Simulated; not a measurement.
The numbers below are computed, except where a source is named.
Species: Ir+. Configuration: [Xe] 4f14 5d7 6s1. Code: a radial shooting solver on a logarithmic mesh with Libxc functionals. Model: Dirac Kohn-Sham, PBE, spin-unpolarised, spherical densities, point nucleus; open shells are shared between the two j in proportion to 2j + 1.

Unscreened Slater integrals over Kohn-Sham orbitals (eV). Large and small components are both included.

integral,value
"F0(6s1/2,6s1/2)",9.0718
"F0(6s1/2,5d5/2)",10.601
"G2(6s1/2,5d5/2)",2.8571
"F0(6s1/2,5d3/2)",10.690
"G2(6s1/2,5d3/2)",2.6486
"F0(6s1/2,5p3/2)",11.271
"G1(6s1/2,5p3/2)",0.90846
"F0(5d5/2,5d5/2)",14.562
"F2(5d5/2,5d5/2)",7.4247
"F4(5d5/2,5d5/2)",4.8649
"F0(5d5/2,5d3/2)",14.839
"F2(5d5/2,5d3/2)",7.5691
"G2(5d5/2,5d3/2)",7.5597
"G4(5d5/2,5d3/2)",4.9585
"F0(5d5/2,5p3/2)",16.927
"F2(5d5/2,5p3/2)",8.1813
"G1(5d5/2,5p3/2)",9.7708
"G3(5d5/2,5p3/2)",6.0110
"F0(5d3/2,5d3/2)",15.133
"F2(5d3/2,5d3/2)",7.7366
"F0(5d3/2,5p3/2)",17.373
"F2(5d3/2,5p3/2)",8.5492
"G1(5d3/2,5p3/2)",10.400
"G3(5d3/2,5p3/2)",6.4001
"F0(5p3/2,5p3/2)",21.034
"F2(5p3/2,5p3/2)",11.320

The calculation behind this took 0.14 s on one thread (processor not recorded).
